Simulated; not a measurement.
Saddle point of CH$_{8}$ClNSi, singlet (CH₇NSi ([CH3][SiH2][NH2]) + HCl → SiNH₄Cl ([NH2][SiH2][Cl]) + CH₄; bonds formed: Si1–Cl7, C2–H6; bonds broken: Si1–C2, H6–Cl7), PBE0-D4/def2-TZVP structure:

Si1  (-0.198, -0.312, -0.731)
C2  (0.779, -0.584, 1.127)
H3  (-1.182, -1.397, -0.828)
H4  (1.049, -0.760, -1.421)
N5  (-0.397, 1.241, -1.338)
H6  (-0.395, -0.116, 1.085)
Cl7  (-2.023, 0.508, 1.051)
H8  (0.990, -1.630, 0.902)
H9  (1.625, 0.064, 0.906)
H10  (0.588, -0.526, 2.206)
H11  (0.287, 1.657, -1.946)
H12  (-1.123, 1.855, -1.012)
(Å)

Energies are electronic, without zero-point energy. Barriers and step energies count from the start structure reached by relaxing down the imaginary mode; all methods use the PBE0-D4 structures, on which another method's saddle can fall below an end. Computed with an electronic-structure code (basis: def2-TZVPP, with def2-QZVPP for the basis limit); correlated methods freeze the cores. B3LYP uses VWN-RPA correlation. Extrapolation: Hartree–Fock as exp(−7.88 √X), correlation as X^−2.97.

```csv
method,barrier (kcal/mol),step energy (kcal/mol)
SPW92,21.06,-22.38
PBE-D4,27.24,-24.99
BLYP-D4,31.22,-25.94
r2SCAN-D4,28.98,-26.62
B97M-V,33.69,-26.48
PBE0-D4,?,-25.77
B3LYP-D4,33.34,-26.57
r2SCAN0-D4,31.05,-26.93
BHLYP-D4,?,-27.74
CAM-B3LYP-D4,34.74,-26.47
wB97X-V,34.29,-26.64
wB97M-V,32.76,-26.55
B2PLYP,?,-27.28
PBE-QIDH,32.60,-26.71
RPA on PBE,37.03,-25.84
HF,46.74,-30.64
MP2,33.52,-26.94
CCSD,38.28,-26.41
CCSD(T),36.05,-26.05
```

Problem. Fill in the withheld barriers. (Judge from chemistry; the value comes from the calculation.)

Solution. Computed: BHLYP-D4 36.73; B2PLYP 34.73; PBE0-D4 30.18 kcal/mol. Each is the energy of the saddle less that of the start structure, by the same method.

For comparison, the barrier by CCSD(T) at an estimated basis limit (MP2 extrapolated from triple and quadruple zeta, plus CCSD(T) − MP2 in triple zeta) is 33.89 kcal/mol.

The T1 diagnostic stays at or below 0.011.

Labels in which every atom is bracketed show which atoms are joined, not bond orders.

For scale, one of the runs: CCSD(T)/def2-TZVPP, 258 basis functions, launched by `dft run in.yaml --threads 4 --pin off --events-out ev --progress --plain --max-ram 9574MiB`. Time: 77 s of wall clock on 4 CPU threads of an Intel Xeon Platinum 8488C; the host was shared. Peak host memory: 5.7 GiB.
